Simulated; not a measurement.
Candidate structures and what became of them. C2H9FSi2, drawn as C[C@H](F)[SiH2][SiH3]. Multiplicity 1 throughout.

Atoms are numbered as in this geometry, which each start damages in one way:

```xyz
14

C      1.4524     1.0760    -0.2902
C      1.0607     0.0571     0.7732
F      2.1862    -0.6266     1.1945
Si    -0.1845    -1.1744     0.1039
Si    -2.1115    -0.1456    -0.3671
H      0.5652     1.6610    -0.6126
H      2.2024     1.7798     0.1283
H      1.8970     0.5662    -1.1715
H      0.6120     0.5817     1.6429
H      0.3491    -1.8058    -1.1120
H     -0.4331    -2.2081     1.1194
H     -2.6234     0.5062     0.8473
H     -3.0887    -1.1339    -0.8469
H     -1.8838     0.8663    -1.4091
```
Charge 0, spin multiplicity 1.

A. bond Si5-H13 stretched by 1.4 A
B. all coordinates scaled by 0.85
C. H11 moved onto C1
D. positions of C2 and Si4 exchanged
E. bond Si5-H14 stretched by 1.4 A
F. all coordinates scaled by 1.20
G. all coordinates scaled by 1.40
H. H8 moved onto C2

Problem. Say which proposals end with the intended bond graph after optimisation with PBE-D3(BJ)/def2-TZVP, restricted.

Solution. A, B, E, F, G, H. The others end as: C → complex of CH5FSi2 + CH4 (closest contact H···H 2.8 Å), C.F/C=[SiH]/[SiH3]; D → C[Si@H](F)C[SiH3].

```
   first stationary point  ΔE (kcal/mol)
-  ----------------------  -------------
A                 minimum           62.6
B                 minimum           62.6
C       very flat minimum           99.0
D                 minimum            0.0
E                 minimum           62.6
F                 minimum           62.6
G                 minimum           62.6
H                 minimum           62.6
```

ΔE is the electronic energy of the final structure above the lowest one found. Bonds are judged by distance (1.2 times the sum of covalent radii, 1.32 for bridging hydrogen, 1.5 where pieces are held stiffly; atoms across a flat four-ring of two O, N, S or halogen bridges, and doubly bridged s-block atoms, are not joined). A few starts can't show that the lowest structure is among them.
C: Distances between the pieces and their soft modes are only loosely converged.
